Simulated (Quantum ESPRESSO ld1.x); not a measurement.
Values are calculated unless marked as measured or tabulated.
All-electron atom: the actinium ion Ac2.4+ in [Ar] 3d10 4s2 4p(1/2: 2, 3/2: 3.6) 4d10 4f14 5s2 5p6 5d10 6s2 6p6 7s1 (fractional occupations, a model configuration).

Code: ld1.x of Quantum ESPRESSO 7.5. Model: Dirac Kohn-Sham, PW91, spin-unpolarised, spherical densities, point nucleus.

Energy parts (Ry):
| part | energy |
|---|---|
| total | -51548.65 |
| kinetic | 62183.55 |
| electron-nucleus | -132026.64 |
| Hartree | 19197.22 |
| exchange-correlation | -902.78 |

Orbitals (lengths in bohr, moments of r in powers of bohr; <r^-3> diverges for s and p1/2):
[
 {"orbital": "1s1/2", "occ.": "2", "eigenvalue (Ry)": "-7859.53", "<r^-3>": "-"},
 {"orbital": "2s1/2", "occ.": "2", "eigenvalue (Ry)": "-1451.31", "<r^-3>": "-"},
 {"orbital": "2p1/2", "occ.": "2", "eigenvalue (Ry)": "-1397.79", "<r^-3>": "-"},
 {"orbital": "2p3/2", "occ.": "4", "eigenvalue (Ry)": "-1158.73", "<r^-3>": "31340"},
 {"orbital": "3s1/2", "occ.": "2", "eigenvalue (Ry)": "-363.534", "<r^-3>": "-"},
 {"orbital": "3p1/2", "occ.": "2", "eigenvalue (Ry)": "-339.292", "<r^-3>": "-"},
 {"orbital": "3p3/2", "occ.": "4", "eigenvalue (Ry)": "-284.694", "<r^-3>": "7663"},
 {"orbital": "3d3/2", "occ.": "4", "eigenvalue (Ry)": "-245.949", "<r^-3>": "1359"},
 {"orbital": "3d5/2", "occ.": "6", "eigenvalue (Ry)": "-234.690", "<r^-3>": "1065"},
 {"orbital": "4s1/2", "occ.": "2", "eigenvalue (Ry)": "-91.9068", "<r^-3>": "-"},
 {"orbital": "4p1/2", "occ.": "2", "eigenvalue (Ry)": "-81.1092", "<r^-3>": "-"},
 {"orbital": "4p3/2", "occ.": "3.6", "eigenvalue (Ry)": "-67.0833", "<r^-3>": "1987"},
 {"orbital": "4d3/2", "occ.": "4", "eigenvalue (Ry)": "-49.7806", "<r^-3>": "327.8"},
 {"orbital": "4d5/2", "occ.": "6", "eigenvalue (Ry)": "-47.1770", "<r^-3>": "250.5"},
 {"orbital": "4f5/2", "occ.": "6", "eigenvalue (Ry)": "-24.5072", "<r^-3>": "60.29"},
 {"orbital": "4f7/2", "occ.": "8", "eigenvalue (Ry)": "-23.8490", "<r^-3>": "56.67"},
 {"orbital": "5s1/2", "occ.": "2", "eigenvalue (Ry)": "-21.0080", "<r^-3>": "-"},
 {"orbital": "5p1/2", "occ.": "2", "eigenvalue (Ry)": "-16.9255", "<r^-3>": "-"},
 {"orbital": "5p3/2", "occ.": "4", "eigenvalue (Ry)": "-13.7349", "<r^-3>": "450.1"},
 {"orbital": "5d3/2", "occ.": "4", "eigenvalue (Ry)": "-7.77474", "<r^-3>": "59.90"},
 {"orbital": "5d5/2", "occ.": "6", "eigenvalue (Ry)": "-7.30733", "<r^-3>": "45.16"},
 {"orbital": "6s1/2", "occ.": "2", "eigenvalue (Ry)": "-4.41424", "<r^-3>": "-"},
 {"orbital": "6p1/2", "occ.": "2", "eigenvalue (Ry)": "-3.24955", "<r^-3>": "-"},
 {"orbital": "6p3/2", "occ.": "4", "eigenvalue (Ry)": "-2.71030", "<r^-3>": "74.57"},
 {"orbital": "7s1/2", "occ.": "1", "eigenvalue (Ry)": "-1.30295", "<r^-3>": "-"}
]

The highest occupied level is 7s1/2 at -17.727 eV. Summed over all electrons, <r^2> = 64.77 bohr^2, which gives a Langevin (diamagnetic) susceptibility term of -51.3 x 10^-6 cm^3/mol.

The calculation behind this took 0.92 s (wall time) on one thread (processor not recorded).
